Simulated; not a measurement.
Reactions of C3H10AlN, SMILES `C[CH](C)[AlH][NH2]`.

Gas-phase electronic energies from the program, PBE0-D4/def2-TZVP geometries. CBS: MP2 limit from def2 TZ/QZ plus the TZ coupled-cluster correction, frozen cores. This one scheme is used for every species. Functionals use def2-TZVPP. B3LYP here is the variant with VWN-RPA as its local correlation; programs differ in this. Each species was taken in one conformer, which may not be the lowest.

```csv
reaction,PBE0-D4 (kJ/mol),B3LYP-D4 (kJ/mol),CCSD(T)/CBS(def2) (kJ/mol)
`C[CH](C)[AlH][NH2]` + `C=N` → `C=[N][AlH][NH2]` + `CCC`,-89,-97,-90
`C[CH](C)[AlH][NH2]` + SiH₄ → `C[CH]([SiH3])[AlH][NH2]` + CH₄,-64,-63,-63
`C[CH](C)[AlH][NH2]` + `COB(O)S` → `C[CH](C)[AlH][OH]` + `COB(N)S`,-14,-15,-14
`C[CH](C)[AlH][NH2]` + H₂O → `C[CH](C)[AlH][OH]` + NH₃,-42,-45,-43
`C[CH](C)[AlH][NH2]` + NH₃ → `[NH2][AlH][NH2]` + `CCC`,-106,-112,-111
`C[CH](C)[AlH][NH2]` + H₂S → `C[CH](C)[AlH][SH]` + NH₃,-33,-24,-28
`C[CH](C)[AlH][NH2]` → `NCC[CH2][AlH2]`,156,165,167
`C[CH](C)[AlH][NH2]` + `O[SiH](F)[SiH2]S` → `C[CH](C)[AlH][SH]` + `N[SiH2][SiH](O)F`,-4,-2,-5
`C[CH](C)[AlH][NH2]` → `C[CH]([AlH2])CN`,170,176,176
```

Largest T1 diagnostic: 0.013, for `C=[N][AlH][NH2]`.

Wall times of runs on species here: CCSD(T)/def2-TZVPP single point (19 runs), 0.3 s to 18 min each. They ran on 2 to 4 threads of various AMD EPYC, Arm Neoverse and Intel Xeon processors (where recorded), plus one NVIDIA H100 GPU for 2 of the runs. Some shared hosts and GPUs; development build.
